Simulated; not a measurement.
Radius at which the density falls to 0.001 e/bohr^3 (bohr) across the periodic table, neutral atoms in their NIST ground configurations, period by period with the f blocks last; some elements are not shown. Method: scalar-relativistic Kohn-Sham, LDA (Slater exchange, Perdew-Wang correlation), spin-polarised, spherical densities, finite nucleus; open shells are filled with parallel spins first (spin-orbit coupling, left out, can overturn this in heavy ions); Fermi nuclear charge, rms radius of each element as measured or else 0.836 A^(1/3) + 0.57 fm; computed with a radial shooting solver on a logarithmic mesh with Libxc functionals.

He 2.57
Li 4.16  Be 4.15  B 3.91  C 3.65  N 3.42  O 3.28  F 3.12  Ne 2.98
Mg 4.52  Al 4.55  Si 4.43  P 4.24  S 4.08  Cl 3.91  Ar 3.75
K 4.45  Ca 5.06  Sc 4.95  Ti 4.83  V 4.72  Cr 4.41  Mn 4.54  Fe 4.46  Co 4.38  Ni 4.30  Cu 4.08  Zn 4.17  Ga 4.40  Ge 4.44  As 4.36  Se 4.27  Br 4.16  Kr 4.04
Rb 4.58  Sr 5.23  Zr 5.06  Nb 4.77  Mo 4.64  Tc 4.75  Ru 4.47  Rh 4.39  Pd 4.08  Ag 4.25  Cd 4.37  In 4.62  Sn 4.71  Sb 4.67  Te 4.61  I 4.52  Xe 4.41
Cs 4.78  Ba 5.48  Lu 5.04  Hf 4.96  Ta 4.87  W 4.77  Re 4.68  Os 4.60  Ir 4.52  Pt 4.34  Au 4.27  Hg 4.30  Tl 4.58  Pb 4.74  Bi 4.75  Po 4.72  At 4.66  Rn 4.57
Fr 4.93  Ra 5.48  Lr 5.26  Rf 4.96  Db 4.88  Sg 4.79  Bh 4.69  Hs 4.61
La 5.46  Ce 5.41  Pr 5.36  Nd 5.32  Pm 5.29  Sm 5.26  Eu 5.23  Gd 5.21  Tb 5.16  Dy 5.13  Ho 5.10  Er 5.08  Tm 5.05  Yb 5.02
Ac 5.52  Th 5.45  Pa 5.40  U 5.35  Np 5.30  Pu 5.21  Am 5.17  Cm 5.19  Bk 5.09  Cf 5.06  Es 5.02  Fm 4.99  Md 4.96  No 4.93

Run times: 105 timed runs behind this took 0.04 to 3.2 s of wall time each (median 0.23 s), on one thread (processor not recorded).
